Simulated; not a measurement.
The numbers below are computed, except where a source is named.
All-electron atom: No70+ in [Ar] 3d10 4s2 4p2 (the NIST ground configuration). Code: a radial shooting solver on a logarithmic mesh with Libxc functionals. Model: non-relativistic Kohn-Sham, TPSS, spin-polarised, spherical densities, point nucleus; open shells are filled with parallel spins first (spin-orbit coupling, left out, can overturn this in heavy ions); meta-GGA in the generalised Kohn-Sham scheme; relativity is left out, which matters for an element this heavy.

Radial electron density D(r) = 4 pi r^2 rho(r):

```
   r/bohr * D(r) (the largest magnitude, 187, reaches the edge; | marks zero)
  0.00144 |   *
 0.001611 |    *
 0.001816 |     *
 0.002048 |       *
 0.002309 |        *
 0.002603 |          *
 0.002935 |            *
 0.003283 |               *
 0.003701 |                 *
 0.004173 |                    *
 0.004705 |                       *
 0.005305 |                          *
 0.005981 |                             *
 0.006744 |                                *
 0.007543 |                                  *
 0.008505 |                                    *
 0.009589 |                                      *
  0.01081 |                                      *
  0.01219 |                                      *
  0.01374 |                                     *
  0.01537 |                                    *
  0.01733 |                                   *
  0.01954 |                                   *
  0.02204 |                                    *
  0.02484 |                                      *
  0.02801 |                                          *
  0.03133 |                                              *
  0.03533 |                                                  *
  0.03983 |                                                     *
  0.04491 |                                                      *
  0.05063 |                                                     *
  0.05709 |                                                  *
  0.06386 |                                              *
    0.072 |                                           *
  0.08118 |                                           *
  0.09153 |                                             *
   0.1032 |                                               *
   0.1164 |                                                *
   0.1312 |                                             *
   0.1467 |                                      *
   0.1654 |                            *
   0.1865 |                   *
   0.2103 |            *
   0.2371 |         *
   0.2674 |       *
   0.2991 |      *
   0.3372 |    *
   0.3802 |  *
   0.4286 |*
   0.4833 *
   0.5449 *
   0.6095 *
   0.6872 *
   0.7748 *
```

D(r) has 3 maxima, at r = 0.0111, 0.0446, 0.113 bohr, and minima at 0.0189, 0.0780 bohr, inside which lie 1.92, 11.50 electrons.

The run behind this took 0.17 s of wall time on one thread (processor not recorded).
